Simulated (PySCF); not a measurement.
EPR parameters of C5H4F2N

Species: C5H4F2N (doublet state).
Structure used (GFN2-xTB), in Å, numbered top down from 1:
```xyz
12
C5H4F2N angstrom
F      2.6482    1.0005    0.1553
C      1.9081   -0.0915    0.3944
F      2.5694   -1.1988    0.0283
N      0.5846   -0.0272    0.0983
C     -0.2540   -1.1101   -0.0464
C     -1.5263   -0.6462   -0.1905
C     -1.4740    0.7717   -0.1181
C     -0.1715    1.1235    0.0689
H      0.1371   -2.1070   -0.0498
H     -2.4053   -1.2411   -0.3340
H     -2.3058    1.4412   -0.2013
H      0.2908    2.0842    0.1688
```

The hyperfine couplings belong to this conformer and change with its torsions.

As a line formula: `F[C](F)n1cccc1` [radical].

Computed with UKS B3LYP, pcH-1 on C F H N, non-relativistic, mean-field spin-orbit, GIAO in PySCF. Geometry: GFN2-xTB, one conformer, isolated molecule. Couplings are sensitive to structure, and on GFN2-xTB geometries they can be far from those on DFT ones. No stability test was run, so a lower SCF solution isn't excluded.

| Item | Value |
| --- | --- |
| g1, g2, g3 | 2.00186, 2.00363, 2.00382 |
| g_iso | 2.00310 |
| Form of g | close to axial: the two nearest values differ by 9 % of g3 − g1 |
| ⟨S²⟩ | 0.7535 (exact 0.7500) |
| Total energy | -447.31694 Eh |

Isotropic coupling and dipolar principal values T1 to T3, in MHz; ρ(0) is the spin density at the nucleus:

```csv
atom,isotope,a_iso,T1,T2,T3,Mulliken spin population,ρ(0) (bohr⁻³)
F1,19F,322.3,-197.7,-174.1,371.8,0.05,0.0766
C2,13C,460.0,-71.8,-71.8,143.5,0.77,0.4092
F3,19F,323.9,-198.1,-174.5,372.6,0.05,0.0770
N4,14N,11.5,-3.9,-3.4,7.3,0.00,0.0356
C5,13C,-0.4,-3.0,-1.0,4.1,0.02,-0.0004
C6,13C,1.8,-4.9,-4.1,9.0,0.05,0.0016
C7,13C,1.9,-5.0,-4.1,9.1,0.06,0.0017
C8,13C,-0.5,-3.0,-1.0,4.0,0.02,-0.0004
H9,1H,-2.4,-3.2,-1.7,5.0,0.00,-0.0005
H10,1H,-4.1,-2.9,-1.0,3.9,0.00,-0.0009
H11,1H,-4.1,-3.0,-1.0,3.9,0.00,-0.0009
H12,1H,-2.3,-3.2,-1.7,4.9,0.00,-0.0005
```

The largest Mulliken spin population is on C2 (+0.77). The angles at C2 add up to 345.4°, so it is pyramidal.

Under fast tumbling the dipolar parts average out, and these isotropic splittings remain: 2 × 19F (F1/F3, I = 1/2, 3 lines) with 11.53 mT, 1 × 14N (N4, I = 1, 3 lines) with 0.41 mT, 2 × 1H (H10/H11, I = 1/2, 3 lines) with 0.14 mT and 2 × 1H (H9/H12, I = 1/2, 3 lines) with 0.08 mT.

Class means assume fast exchange of nuclei equivalent by connectivity; if that motion is slow, each nucleus keeps its own coupling.

The 13C coupling of C2 (460.0 MHz) shows only in satellite lines or after enrichment, since that isotope makes up about 1.07 % of natural carbon.

On one thread of an Arm Neoverse V2, on a shared host, this took 46 s of wall time (with the writing of density and orbital grids) and 0.86 GiB of memory at its peak.
